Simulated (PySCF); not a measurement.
# Ionisation energy of Ra⁵⁰⁺ by level of theory

Ra⁵⁰⁺ [Kr] 4d2 (3F) → Ra⁵¹⁺ [Kr] 4d1 (2D), as a difference of total energies. Calculation: PySCF 2.14, in an even-tempered Gaussian basis (18 s from 6.6 bohr⁻², ratio 2.5; 14 p from 8.6 bohr⁻², ratio 2.5; 8 d from 8.6 bohr⁻², ratio 2.5; 4 f from 35 bohr⁻², ratio 2.7; 3 g from 53 bohr⁻², ratio 2.7); the spin-free X2C one-electron Hamiltonian (Gaussian nucleus). The calculations carry no spin-orbit coupling.

```json
{"method": "UHF", "ionisation energy (eV)": "2781.3"}
{"method": "MN15", "ionisation energy (eV)": "2782.5"}
{"method": "M06-2X", "ionisation energy (eV)": "2783.1"}
```

Spin-orbit coupling is strong in these open shells (close to jj coupling). The scalar numbers leave it out and a first-order estimate fails, so it can dominate the gap to the real levels.

Breit and QED terms and the two-electron picture change are absent.

For comparison: 2806 ± 4 eV (theoretical estimate listed by NIST; NIST Atomic Spectra Database, ionization energies).
